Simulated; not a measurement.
Mt I, configuration [Rn] 5f14 6d7 7s2 (a chosen configuration; the ground configuration is not known). Method: Dirac Kohn-Sham, PBE, spin-unpolarised, spherical densities, finite nucleus; open shells fill j = l - 1/2 first; Fermi nuclear charge, rms radius 6.02 fm (estimated from 0.836 A^(1/3) + 0.57 fm); computed with a radial shooting solver on a logarithmic mesh with Libxc functionals.

Normalised radial functions P(r) = r R(r) (large component), r in bohr:

```
   r/bohr * 6p3/2, o 6d5/2 (the largest magnitude, 0.986, reaches the edge; | marks zero, & curves that meet)
 0.001105                             &
 0.001609                             &
 0.002343                             &
 0.003413                             o*
 0.004931                             o*
 0.007182                             o *
  0.01046                             o  *
  0.01523                             o    *
  0.02201                             |o    *
  0.03206                             | o  *
  0.04669                             |*  o
    0.068                        *    |    o
  0.09904                      *      |  o
   0.1431                           o |*
   0.2084                      o      |          *
   0.3035                           o |*
   0.4421              *              |        o
   0.6439                          *  |     o
   0.9303                     o       |                     *
    1.355         o                   |                          *
    1.973          o                  |             *
    2.874                 o           |  *
    4.153                       o     *
    6.048                           o *
    8.809                             &
```

6p3/2: eigenvalue -43.332 eV, 4 radial nodes at r = 0.0503, 0.140, 0.312, 0.675 bohr, <r> = 1.33 bohr, 90 % of the charge inside 1.91 bohr. 6d5/2: eigenvalue -4.873 eV, 3 radial nodes at r = 0.126, 0.321, 0.768 bohr, <r> = 2.09 bohr, 90 % of the charge inside 3.27 bohr.

Run time: the run behind this needed 0.41 s of wall time on one thread (processor not recorded).
